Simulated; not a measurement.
Reaction (redistribution): `[F][Sn]([F])([SiH3])[SiH3]` + `O=C(O)O[SiH3]` → `O=C([SiH3])O[SiH3]` + `[OH][Sn]([F])([F])[SiH3]`

Gas-phase electronic energies from the program, PBE0-D4/def2-TZVP geometries. CCSD(T)/CBS is the MP2 limit (def2-TZVPP, def2-QZVPP) plus CCSD(T) − MP2 in def2-TZVPP, frozen cores. Elements past krypton have def2 core potentials. For Sn outer-core shells are correlated without core-valence functions, which leaves a few kJ/mol of doubt a bond. One conformer a species, not always the lowest.

```csv
species,CCSD(T)/CBS(def2) energy (Eh)
`[F][Sn]([F])([SiH3])[SiH3]`,-995.44786
`O=C(O)O[SiH3]`,-555.10886
`O=C([SiH3])O[SiH3]`,-770.18754
`[OH][Sn]([F])([F])[SiH3]`,-780.36593
```

Problem. Work out ΔE.

Solution. ΔE = (-770.18754) + (-780.36593) − (-995.44786) − (-555.10886) = 0.00325 Eh = +8.5 kJ/mol.

Largest T1 diagnostic among the species: 0.016.

From PBE to PBE0 (25 % exact exchange), in def2-TZVPP and without D4, ΔE moves by +8.2 kJ/mol. In def2-TZVPP, CCSD(T) changes the Hartree–Fock value by −17.2 kJ/mol (the triples alone add −3.8 kJ/mol) and MP2 changes it by −22.6 kJ/mol.

Wall times of runs on species here (9 to 11 atoms): PBE0-D4/def2-TZVPP single point (4 runs), 3.4 to 5.5 s each; CCSD(T)/def2-TZVPP single point (4 runs), 2.7 to 8.5 min each. They ran on 2 to 4 threads of various Arm Neoverse processors. The hosts were shared, and the program was a development build.
